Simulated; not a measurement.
Results of a calculation; reference values are marked as such.
All-electron atom: Ta4+ in [Kr] 4d10 4f14 5s1.5 5p6 5d1.5 (fractional occupations, a model configuration).

Code: a radial shooting solver on a logarithmic mesh with Libxc functionals. Model: scalar-relativistic Kohn-Sham, SCAN, spin-polarised, spherical densities, finite nucleus; open shells are filled with parallel spins first (spin-orbit coupling, left out, can overturn this in heavy ions); meta-GGA in the generalised Kohn-Sham scheme; Fermi nuclear charge, rms radius 5.3507 fm.

Energy parts (hartree):
total: -15600.2558
kinetic: 17135.9313
electron-nucleus: -38411.4115
Hartree: 5990.2775
exchange-correlation: -315.0530

Orbitals (lengths in bohr, moments of r in powers of bohr):
orbital  occ.  eigenvalue (hartree)      <r^2>
1s up       1             -2479.866  0.0004788
1s down     1             -2479.863  0.0004788
2s up       1             -428.3921   0.007369
2s down     1             -428.3871   0.007369
2p up       3             -375.5089   0.006083
2p down     3             -375.5038   0.006083
3s up       1             -99.82043    0.04784
3s down     1             -99.81848    0.04784
3p up       3             -83.98955    0.04860
3p down     3             -83.98687    0.04860
3d up       5             -65.49097    0.04043
3d down     5             -65.48647    0.04043
4s up       1             -21.85931     0.2373
4s down     1             -21.85332     0.2374
4p up       3             -16.64256     0.2701
4p down     3             -16.63739     0.2701
4d up       5              -9.94289     0.3172
4d down     5              -9.93574     0.3170
4f up       7              -2.56555     0.5058
4f down     7              -2.55061     0.4986
5s up       1              -4.36116      1.331
5s down   0.5              -4.29606      1.313
5p up       3              -3.07626      1.779
5p down     3              -2.99925      1.765
5d up     1.5              -1.57141      3.294

The highest occupied level is 5d up at -42.760 eV. Summed over all electrons, <r^2> = 30.70 bohr^2, which gives a Langevin (diamagnetic) susceptibility term of -24.3 x 10^-6 cm^3/mol. Spin moment in Bohr magnetons: 2. The spin density at the nucleus is 370.0 e/bohr^3 (1s 1.0, 2s 0.1, 3s 1.1, 4s 3.6, 5s 364.2). The electron density at the nucleus is 1.394e+06 e/bohr^3 (large components only). The density falls to 0.001 e/bohr^3 at r = 3.11 bohr.

Empty levels of this run are not shown, since the potential may be unsettled where no density lies.

Timing: the calculation behind this took 0.35 s of wall time on one thread (processor not recorded).
